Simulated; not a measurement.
Someone proposes this structure and relaxes it. B2F4, start arrangement: two intended bridges, folded.

```xyz
6

B     -0.1562    -0.2047    -0.8460
B     -0.1562    -0.2047     0.8460
F     -0.1562    -0.2047    -2.2560
F     -0.1562    -0.2047     2.2560
F      1.1100    -0.2047     0.0000
F     -0.4854     1.0235     0.0000
```
Charge 0, spin multiplicity 1.

Does this structure survive relaxation with PBE-D3(BJ)/def2-TZVP, restricted, and what comes out?

After 7 energy evaluations the energy has fallen by 1.27 eV and the network of the start is kept, and the end is three-dimensional, 7 bonds (2 B with 4 neighbours, 2 F with 1 neighbour, 2 F with 2 neighbours). The end point (C2v): saddle of order 2, 500i, 338i cm⁻¹. The lowest imaginary mode moves mainly B1, B2, F6, F5. The symmetry of the start probably held the run here.
Displaced along the imaginary mode, the structure relaxes by a further 2.94 eV and now the atoms rearrange to a network that is three-dimensional, 5 bonds (2 B with 3 neighbours, 4 F with 1 neighbour), SMILES FB(F)B(F)F. No longer counted as bonds: B1–F6 (1.66 → 2.67 Å), B2–F5 (1.66 → 2.67 Å). The end point (D2d): very flat minimum (lowest mode 12 cm⁻¹; its symmetry is not resolved).

Final geometry:
```xyz
6

B      0.3920    -0.3009    -0.7046
B     -0.3920     0.3009     0.7046
F     -0.3002    -0.7802    -1.7364
F     -0.6762    -0.4916     1.7364
F      1.7190    -0.3091    -0.8145
F     -0.7428     1.5808     0.8145
```

Bonds are judged by distance (1.2 times the sum of covalent radii, 1.32 for bridging hydrogen, 1.5 where pieces are held stiffly; atoms across a flat four-ring of two O, N, S or halogen bridges, and doubly bridged s-block atoms, are not joined).

The first relaxation and Hessian took about 100 core-seconds (a rough figure).
